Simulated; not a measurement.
Species: Pt LXIX. Configuration: 1s1.75 2s2 2p6 3s0.25 (fractional occupations, a model configuration). Calculated with a radial shooting solver on a logarithmic mesh with Libxc functionals: Dirac Kohn-Sham, LDA (Slater exchange, Perdew-Zunger correlation), spin-unpolarised, spherical densities, point nucleus.

Radial electron density D(r) = 4 pi r^2 rho(r):

```
   r/bohr * D(r) (the largest magnitude, 116, reaches the edge; | marks zero)
0.0006419 | *
0.0007966 |  *
0.0009887 |   *
 0.001217 |     *
 0.001511 |       *
 0.001875 |         *
 0.002327 |            *
 0.002888 |                 *
 0.003585 |                     *
 0.004413 |                           *
 0.005477 |                                 *
 0.006798 |                                      *
 0.008437 |                                          *
  0.01047 |                                             *
    0.013 |                                             *
    0.016 |                                          *
  0.01986 |                                       *
  0.02465 |                                      *
  0.03059 |                                         *
  0.03796 |                                                *
  0.04712 |                                                      *
  0.05801 |                                                      *
    0.072 |                                            *
  0.08936 |                           *
   0.1109 |            *
   0.1376 |    *
   0.1695 | *
   0.2103 |*
    0.261 *
    0.324 *
   0.4021 *
    0.499 *
```

D(r) has 2 maxima, at r = 0.0114, 0.0519 bohr, and minima at 0.0237 bohr, inside which lie 1.82 electrons.

Run time: the calculation behind this needed 0.05 s (wall time) on one thread (processor not recorded).
